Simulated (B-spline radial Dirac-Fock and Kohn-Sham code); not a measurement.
## Characteristic X-ray lines: Np

System: the free neptunium atom in the configuration [Rn] 5f4 7s2 7p1 (an excited configuration).

Input of the calculation (task.json; shells as n, l, electrons):

```json
{"items": [{
  "Z": 93,
  "q": 0,
  "cfg": [[1, 0, 2], [2, 0, 2], [2, 1, 6], [3, 0, 2], [3, 1, 6], [3, 2, 10], [4, 0, 2], [4, 1, 6], [4, 2, 10], [4, 3, 14], [5, 0, 2], [5, 1, 6], [5, 2, 10], [5, 3, 4], [6, 0, 2], [6, 1, 6], [7, 0, 2], [7, 1, 1]],
  "A": 237,
  "rrms": 5.7436,
  "do": ["binding"]
}]}
```

Run with: `python xray_run.py task.json out`

The computed values come from an atomic code on a B-spline grid: Dirac-Fock energy differences between relaxed states, corrected for Breit and QED terms. A line energy is the difference of two single-hole energies; the list is a selection of electric-dipole transitions between resolved j subshells. Correlation energy is missing from these numbers.

```csv
line,energy (eV),wavelength (Å)
Kβ2' (K-N3),117572.0,0.10545
Kβ2'' (K-N2),117326.0,0.10567
Kβ1 (K-M3),114221.8,0.10855
Kβ3 (K-M2),113291.6,0.10944
Kα1 (K-L3),101054.3,0.12269
Kα2 (K-L2),97063.3,0.12774
Lγ4 (L1-O3),22216.4,0.55807
Lγ6 (L2-O4),21487.9,0.57700
Lγ3 (L1-N3),21341.0,0.58097
Lγ2 (L1-N2),21095.0,0.58774
Lγ1 (L2-N4),20780.5,0.59664
Lγ5 (L2-N1),20092.3,0.61707
Lβ3 (L1-M3),17990.8,0.68915
Lβ1 (L2-M4),17748.4,0.69857
Lβ5 (L3-O5),17505.6,0.70825
Lβ7 (L3-O1),17266.2,0.71807
Lβ4 (L1-M2),17060.6,0.72673
Lβ2 (L3-N5),16834.6,0.73649
Lβ15 (L3-N4),16789.5,0.73846
Lβ6 (L3-N1),16101.2,0.77003
Lη (L2-M1),15852.4,0.78212
Lα1 (L3-M5),13942.5,0.88925
Lα2 (L3-M4),13757.4,0.90122
Lℓ (L3-M1),11861.3,1.0453
Mγ (M3-N5),3667.1,3.3810
Mβ (M4-N6),3436.6,3.6078
Mα1 (M5-N7),3262.8,3.7999
Mα2 (M5-N6),3251.4,3.8132
Mζ1 (M5-N3),2575.1,4.8146
Mζ2 (M4-N2),2514.4,4.9311
```
